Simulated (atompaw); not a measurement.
# PBEsol PAW (atompaw) dataset for actinium (Ac), non-relativistic all-electron reference.

```json
{
  "Element": "Ac (Z = 89)",
  "Generator": "atompaw 4.2.0.5",
  "Type": "PAW",
  "Functional": "PBEsol",
  "Relativity": "non-relativistic",
  "Frozen core": "[Xe] 4f14 5d10",
  "Valence charge": "11",
  "Reference configuration": "5f0 6s2 6p6 6d1 7s1.75 7p0.25",
  "Partial waves": "6s (bound): rc 2.10 bohr; 7s (bound): rc 2.75 bohr; 6p (bound): rc 2.25 bohr; 7p (bound): rc 2.75 bohr; 6d (bound): rc 2.75 bohr; 6d channel at 1 Ry: rc 1.20 bohr; 5f (bound, empty): rc 2.75 bohr; 5f channel at 4.15 Ry: rc 2.75 bohr",
  "Local potential": "ultrasoft scheme with l = 4 at 1 Ry, radius 1.95 bohr",
  "Core correction": "smooth core density matched at 1.85 bohr",
  "Augmentation charge": "sinc compensation charge, radius 2.35 bohr; PAW radius 2.75 bohr; waves and projectors: modrrkj vanderbiltortho"
}
```

All-electron outer shells of the reference configuration (PBEsol, non-relativistic, ld1.x):

| shell | level (eV) | outermost node (bohr) | outermost maximum (bohr) |
| --- | --- | --- | --- |
| 5p | -165.28 | 0.45 | 0.79 |
| 5d | -87.86 | 0.45 | 0.86 |
| 6s | -32.68 | 0.94 | 1.65 |
| 6p | -20.40 | 0.99 | 1.82 |
| 5f | -5.76 | 0.46 | 1.13 |
| 6d | -3.84 | 1.15 | 2.46 |
| 7s | -3.47 | 2.14 | 4.26 |
| 7p | -1.53 | 2.46 | 5.27 |

Question: Is a potential produced?

Answer: No. atompaw 4.2.0.5 stopped with "atompaw: The overlap operator has at least one negative eigenvalue!": the overlap operator built from these waves and projectors is not positive definite.

The atompaw run behind this lasted 2.1 s of wall time on one thread (processor not recorded).
